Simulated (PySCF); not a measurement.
C2H5BF2N2.
Atom-mapped SMILES: `[N:1]#[C:2][C:3]([F:4])([F:5])[BH2-:6][NH3+:7]` (hydrogens: H8, H9 on B6; H10, H11, H12 on N7)

Method: PBE0-D3(BJ)/def2-SVP geometry optimisation, gas phase in PySCF.

Task: What internal coordinates does the optimisation give?

Result: 
```json
{"bond": "N1≡C2", "length (Å)": "1.156"}
{"bond": "C2–C3", "length (Å)": "1.472"}
{"bond": "C3–F4, C3–F5", "length (Å)": "1.376"}
{"bond": "C3–B6", "length (Å)": "1.617"}
{"bond": "B6–N7", "length (Å)": "1.615"}
{"bond": "B6–H8, B6–H9", "length (Å)": "1.217"}
{"bond": "N7–H10, N7–H11, N7–H12", "length (Å)": "1.022"}
```

Bonds in one row agree within 0.01 Å and their mean is given. A selection of angles:
```json
{"angle": "N1–C2–C3", "degrees": "177.2"}
{"angle": "C2–C3–F4", "degrees": "108.3"}
{"angle": "C2–C3–B6", "degrees": "114.6"}
{"angle": "F4–C3–F5", "degrees": "104.9"}
{"angle": "F4–C3–B6", "degrees": "110.3"}
{"angle": "C3–B6–N7", "degrees": "101.8"}
{"angle": "C3–B6–H8", "degrees": "111.9"}
{"angle": "N7–B6–H8", "degrees": "107.7"}
{"angle": "H8–B6–H9", "degrees": "114.7"}
{"angle": "B6–N7–H10", "degrees": "111.8"}
{"angle": "B6–N7–H11", "degrees": "110.1"}
{"angle": "H10–N7–H11", "degrees": "108.7"}
{"angle": "H11–N7–H12", "degrees": "107.4"}
```

Torsions: C2–C3–B6–N7 180° (antiperiplanar).

B6 (four-coordinate boron) is distorted tetrahedral (angles from 101.8° to 114.7°). N7 (nitrogen bonded to B and 3 H) is tetrahedral (angles from 107.4° to 111.8°). Of the pairs four or more bonds apart, F5···H11 is among the closest relative to their van der Waals radii: 2.43 Å, 91 % of the sum of Bondi's values.

Point group: Cs (tolerance 0.08 Å). Not checked by PBE0-D3(BJ)/def2-SVP frequencies. One conformer, not necessarily the lowest.

The PBE0-D3(BJ)/def2-SVP geometry optimisation behind this (12 atoms in its input) took 33 s of wall time on one thread of Intel Xeon 6975P-C, with a peak memory of 0.52 GiB. The host was shared with other jobs, which can slow a run.
